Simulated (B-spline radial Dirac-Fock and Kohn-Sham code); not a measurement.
Calculated with a radial B-spline solver, using the Dirac equation of a negative muon with reduced mass in the field of a spherical finite nucleus, with the Uehling potential to all orders; nuclear polarisation, deformation, hyperfine structure, self-energy, higher-order vacuum polarisation, relativistic recoil and electron screening are left out. The nuclear charge is a uniformly charged sphere.

Q: A muonic atom of atomic mass 294.21 u emits these computed lines: 2p3/2 → 1s1/2 7745 keV, 3d5/2 → 2p3/2 4425 keV, 4f7/2 → 3d5/2 1921 keV, 5g9/2 → 4f7/2 888.0 keV. Which element is it, and what rms charge radius was used?

A: Tennessine (Z = 117, nuclide ²⁹⁴Ts); the high transitions hardly feel the nucleus and fix Z. The 2p → 1s line lies 32780 keV below the value for a point nucleus without QED, which for this nuclear model gives a radius near 6.13 fm (6.1289 fm was used).
